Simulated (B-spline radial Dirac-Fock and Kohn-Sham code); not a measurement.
**At⁴⁺: photoemission with Ag Lα (2984.4 eV) photons**

System: astatine as At⁴⁺, configuration [Xe] 4f14 5d10 6s2 6p1.

Calculated with a radial B-spline solver, using the independent-particle Dirac-Slater model, thresholds from Dirac-Fock. The asymmetry parameter β is from the dipole term alone. Kinetic energies are from the vacuum level. Open shells are spread statistically over j, without multiplet splitting.

```
  subshell  electrons  binding (eV)  kinetic (eV)  σ (kb)     β
M4 (3d3/2)          4        2955.9         28.50     244  0.51
M5 (3d5/2)          6        2834.8         149.6     336  0.46
   N1 (4s)          2        1098.0        1886.4    10.9  1.84
N2 (4p1/2)          2         957.8        2026.6    13.4  1.62
N3 (4p3/2)          4         810.6        2173.8    32.3  1.60
N4 (4d3/2)          4         583.6        2400.8    36.8  1.33
N5 (4d5/2)          6         556.2        2428.2    51.4  1.35
N6 (4f5/2)          6         258.1        2726.3    19.2  1.06
N7 (4f7/2)          8         251.8        2732.6    24.0  1.04
   O1 (5s)          2         250.7        2733.7    2.76  1.85
O2 (5p1/2)          2         198.6        2785.8    3.06  1.71
O3 (5p3/2)          4         168.9        2815.5    6.77  1.68
O4 (5d3/2)          4         91.81        2892.6    5.42  1.41
O5 (5d5/2)          6         87.86        2896.5    7.44  1.40
   P1 (6s)          2         61.36        2923.0   0.533  1.86
P2 (6p1/2)       0.33         49.82        2934.6  0.0875  1.72
P3 (6p3/2)       0.67         45.28        2939.1   0.195  1.70
```

Branching ratios of the spin-orbit partners (statistical value in brackets): 3d 1.38 (1.50), 4p 2.40 (2.00), 4d 1.40 (1.50), 4f 1.25 (1.33), 5p 2.21 (2.00), 5d 1.37 (1.50), 6p 2.23 (2.00).
